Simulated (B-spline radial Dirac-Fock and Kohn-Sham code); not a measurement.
**Auger decay of the 3s hole in Sg**

System: the Sg atom, [Rn] 5f14 6d4 7s2 (predicted ground configuration).

The run's input, task.json:

```json
{"items": [{
  "Z": 106,
  "q": 0,
  "cfg": [[1, 0, 2], [2, 0, 2], [2, 1, 6], [3, 0, 2], [3, 1, 6], [3, 2, 10], [4, 0, 2], [4, 1, 6], [4, 2, 10], [4, 3, 14], [5, 0, 2], [5, 1, 6], [5, 2, 10], [5, 3, 14], [6, 0, 2], [6, 1, 6], [6, 2, 4], [7, 0, 2]],
  "A": 269,
  "rrms": 5.9666,
  "do": ["binding", "quiet", "decay"],
  "holes": ["K", "L1", "L2", "L3", "M1", "M2", "M3", "M4", "M5", "N1", "N2", "N3", "N4", "N5", "N6", "N7"]
}]}
```

Launch: `python xray_run.py task.json out`

Level of theory: one-electron (LDA, Dirac) transition rates at Dirac-Fock energies; a radial B-spline solver. Kinetic energies are configuration averages from the vacuum level; the two-hole energies are estimated from single-hole states.

```csv
transition,kinetic energy (eV),width (meV),share (%)
M1-M2O3,84.68,420,2.0
M1-M3N2,84.75,1020,4.8
M1-M4N1,583.2,575,2.7
M1-M3N3,625.7,420,2.0
M1-M5N1,925.4,755,3.6
M1-M3N5,1064.5,598,2.8
M1-M3N6,1521.7,4190,19.7
M1-M3N7,1549.1,4850,22.8
M1-M3O6,2313.6,477,2.2
M1-M3O7,2317.7,537,2.5
```

Coster-Kronig rates are the weakest part of this model and often come out 1.5 to 2.5 times too large. The listed channels hold 65 % of the non-radiative rate. Summed by principal shells, of 21.3 eV in all: MMN 71.7 %, MMO 16.7 %, MNN 6.6 %, MNO 2.4 %, MMP 2.0 %, MNP 0.3 %.

Values without a named source are computed, but for edge energies of neutral atoms, which are taken from tables.
